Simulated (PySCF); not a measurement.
# Po⁻ (polonium, charge -1): UHF calculation

Configuration: [Xe] 4f14 5d10 6s2 6p5, 2P determinant. All numbers are calculated (PySCF 2.14, a scalar-relativistic core potential, in aug-cc-pwCVDZ-PP with ECP60MDF (6s5p4d1f, 48 functions)).

* Total energy: -236.755001 hartree
* One-electron energy: -418.3151 hartree
* Hartree (Coulomb) energy: 198.9076 hartree
* Exchange energy: -17.3475 hartree
* ⟨S²⟩: 0.7581
* ⟨L²⟩: 2.027
* Sum of ⟨r⟩: 39.08 bohr
* Sum of ⟨r²⟩: 91.45 bohr²
* Traceless quadrupole moment −½Σ⟨3z² − r²⟩ along its main axis: 5.38 e·bohr²

| shell | electrons | mean orbital energy (eV) | spread (eV) | rms radius, mean of both spins (bohr) |
| --- | --- | --- | --- | --- |
| 5s α | 1 | -190.19 | 0 | 0.875 |
| 5s β | 1 | -190.05 | 0 | 0.875 |
| 5p α | 3 | -120.43 | 0.471 | 0.990 |
| 5p β | 3 | -120.32 | 0.146 | 0.990 |
| 5d α | 5 | -35.726 | 0.583 | 1.26 |
| 5d β | 5 | -35.578 | 0.329 | 1.26 |
| 6s α | 1 | -16.482 | 0 | 2.32 |
| 6s β | 1 | -14.503 | 0 | 2.32 |
| 6p α | 3 | -2.784 | 1.261 | 3.39 |
| 6p β | 2 | -1.788 | 0 | 3.39 |

Energies and moments cover only the electrons outside the core potential. Spin-orbit coupling, absent here, splits the open shell strongly.
